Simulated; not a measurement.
Results of a calculation; reference values are marked as such.
Ac III, 87 electrons, occupied as [Rn] 6d1 (not the ground configuration).

Code: a radial shooting solver on a logarithmic mesh with Libxc functionals. Model: scalar-relativistic Kohn-Sham, LDA (Slater exchange, Perdew-Wang correlation), spin-polarised, spherical densities, finite nucleus; open shells are filled with parallel spins first (spin-orbit coupling, left out, can overturn this in heavy ions); Fermi nuclear charge, rms radius 5.6697 fm.

Energy parts (hartree):
total: -25677.8045
kinetic: 29765.6662
electron-nucleus: -64605.3306
Hartree: 9593.2469
exchange-correlation: -431.3869

Orbitals (lengths in bohr, moments of r in powers of bohr; <r^-3> diverges for s and p1/2; r(90%) holds 90 % of the orbital's charge):
orbital  occ.  eigenvalue (hartree)  <r^-3>  r(90%)
1s down     1             -3929.318       -  0.0265
1s up       1             -3929.318       -  0.0265
2s up       1             -725.9106       -  0.0940
2s down     1             -725.9101       -  0.0940
2p up       3             -610.3165   41270  0.0910
2p down     3             -610.3160   41270  0.0910
3s up       1             -181.3696       -   0.228
3s down     1             -181.3693       -   0.228
3p up       3             -148.9808    9878   0.238
3p down     3             -148.9806    9878   0.238
3d up       5             -119.2911    1131   0.223
3d down     5             -119.2907    1131   0.223
4s up       1             -45.38150       -   0.484
4s down     1             -45.38104       -   0.484
4p up       3             -34.77942    2550   0.524
4p down     3             -34.77896    2550   0.524
4d up       5             -23.58541   263.9   0.559
4d down     5             -23.58488   263.9   0.559
4f up       7             -11.53347   57.71   0.590
4f down     7             -11.53290   57.71   0.590
5s up       1             -10.11607       -    1.01
5s down     1             -10.11457       -    1.01
5p up       3              -6.90331   575.2    1.15
5p down     3              -6.90184   575.2    1.15
5d up       5              -3.41388   46.80    1.40
5d down     5              -3.41226   46.81    1.40
6s up       1              -1.96370       -    2.27
6s down     1              -1.95626       -    2.26
6p up       3              -1.20731   90.85    2.82
6p down     3              -1.19420   92.18    2.80
7s up       0              -0.52824       -    5.21
7s down     0              -0.50781       -    5.28
6d up       1              -0.50738   4.169    4.35
6d down     0              -0.48659   4.225    4.37
5f up       0              -0.45933   3.274    3.02
5f down     0              -0.44947   3.364    2.97
7p up       0              -0.36166   16.34    6.53
7p down     0              -0.34697   15.24    6.68
7d up       0              -0.19489  0.9469    9.86
7d down     0              -0.19000  0.8871    10.1

The highest occupied level is 6d up at -13.806 eV. The configuration is held as typed, so some empty levels lie below it. Summed over all electrons, <r^2> = 62.84 bohr^2, which gives a Langevin (diamagnetic) susceptibility term of -49.8 x 10^-6 cm^3/mol.

The run behind this took 0.27 s (wall time) on one thread (processor not recorded).
